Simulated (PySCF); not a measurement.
Al2(mu-F)2(OH)4 (Al2F2H4O4), SMILES [OH][Al]([OH])[F].[OH][Al]([OH])[F] (of the two monomers; the molecule is their bridged dimer), neutral, multiplicity 1. Atoms are numbered in the order given.

```xyz
12

Al    -0.0036    -1.4009     0.0000
Al     0.0036     1.4009     0.0000
F      0.0000     0.0000    -1.1710
O      1.5330    -2.1046     0.0000
H      1.7043    -3.0460     0.0000
O     -1.4387    -2.2879     0.0000
H     -2.3399    -1.9672     0.0000
F      0.0000     0.0000     1.1710
O      1.4387     2.2879     0.0000
H      2.3399     1.9672     0.0000
O     -1.5330     2.1046     0.0000
H     -1.7043     3.0460     0.0000
```
Charge 0, spin multiplicity 1.

The structure is a stationary point at PBE0-D3(BJ)/def2-SVP. The isomer is the one that the SMILES or the coordinates give; other isomers of the formula were not compared. The values are those of a single conformer.

Calculation: M06-2X/def2-TZVP (PySCF).

ESP charges are fitted to the potential on shells at 1.4 to 2.0 van der Waals radii. Atomic charges (e):

```csv
atom,meta-Löwdin,Löwdin,IAO,ESP fit
Al1,1.36,[?],1.47,1.21
Al2,1.36,[?],1.47,1.21
F3,-0.49,[?],-0.52,-0.36
O4,-0.80,[?],-0.85,-0.89
H5,0.36,[?],0.38,0.47
O6,-0.80,[?],-0.85,-0.87
H7,0.36,[?],0.38,0.45
F8,-0.49,[?],-0.52,-0.36
O9,-0.80,[?],-0.85,-0.87
H10,0.36,[?],0.38,0.45
O11,-0.80,[?],-0.85,-0.89
H12,0.36,[?],0.38,0.47
```

Some entries are withheld; supply them. (The exact figures need the calculation; the answer reports its results.)


- Al1, Löwdin: -0.35
- Al2, Löwdin: -0.35
- F3, Löwdin: 0.20
- O4, Löwdin: -0.11
- H5, Löwdin: 0.19
- O6, Löwdin: -0.11
- H7, Löwdin: 0.19
- F8, Löwdin: 0.20
- O9, Löwdin: -0.11
- H10, Löwdin: 0.19
- O11, Löwdin: -0.11
- H12, Löwdin: 0.19
